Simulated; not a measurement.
Starting geometry of a relaxation: C2H7BO (intended: SMILES CB(C)O), torsions set: H5-C1-B2-O4 = 120 deg, O4-B2-C3-H8 = -60 deg, C1-B2-O4-H11 = -120 deg.

```xyz
11

C      1.2644    -0.5779     0.5220
B      0.1311     0.1238    -0.3468
C     -1.4017     0.0206     0.0669
O      0.5028     0.8645    -1.5499
H      1.2519    -0.1585     1.5490
H      1.0961    -1.6733     0.5749
H      2.2541    -0.3842     0.0597
H     -1.8058     1.0400     0.2356
H     -1.4903    -0.5676     1.0033
H     -1.9908    -0.4762    -0.7314
H      0.1882     1.7889    -1.3833
```
Charge 0, spin multiplicity 1.

Level of theory: PBE0-D3(BJ)/def2-TZVP, restricted as run.

After 17 energy evaluations the energy has fallen by 0.66 eV and the intended bonds are there. The end point (C1): minimum. The set torsions now read 107, -13, -179°.

Final geometry:
```xyz
11

C      1.2688    -0.6540     0.4370
B      0.1823     0.2570    -0.2347
C     -1.3559     0.0733     0.0530
O      0.6292     1.2217    -1.0886
H      1.3725    -0.3724     1.4920
H      0.9752    -1.7077     0.4387
H      2.2508    -0.5583    -0.0291
H     -1.9864     0.8940    -0.3018
H     -1.5505    -0.0695     1.1198
H     -1.7054    -0.8430    -0.4374
H     -0.0806     1.7590    -1.4491
```

Bonds are judged by distance (1.2 times the sum of covalent radii, 1.32 for bridging hydrogen, 1.5 where pieces are held stiffly; atoms across a flat four-ring of two O, N, S or halogen bridges, and doubly bridged s-block atoms, are not joined).
